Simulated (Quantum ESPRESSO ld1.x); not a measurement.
One sound ld1.x (Quantum ESPRESSO 7.5) input for neutral curium gives E = -31351.08 hartree in 33 iterations:

```
 &input
    zed=96.0,
    iswitch=1,
    rel=2,
    dft='PZ',
    config='[Rn] 5f7 6d1 7s2',
    lsmall=.true.,
    prefix='ld1',
    max_out_wfc=37,
    file_charge='ld1.rho',
 /
```

Changed or added lines, one case at a time, and what came of them:

- config='[Rn] 5f7 6d1 7s2 1s1': refused. The program stops in el_config with "occupation wrong": the bracketed core already holds 1s.
- atom='Cm': harmless. atom and zed name the same element, and the result equals that of the sound run.
- config='[Rn] 5f7 6d1 7s': refused. The program stops in el_config with "no occupancy field?": each term needs its occupation.
- zed=104.0: refused. The program stops in ld1_readin with "wrong nuclear charge zed: 104.00": zed must lie above 0 and at most 103.
- relpert=.true.: refused. The program stops in ld1_readin with "perturbative SO-splitting for AE calculations with rel=0 only": the perturbative correction needs rel = 0.
- lsd=1: refused. The program stops in ld1_readin with "local spin density and spin-orbit not allowed": spin polarisation goes with rel = 0 or 1 alone.
- dft='HF': refused. The program stops in ld1_setup with "HF not implemented yet": ld1.x has no Hartree-Fock; KLI and OEP are its exact-exchange options.
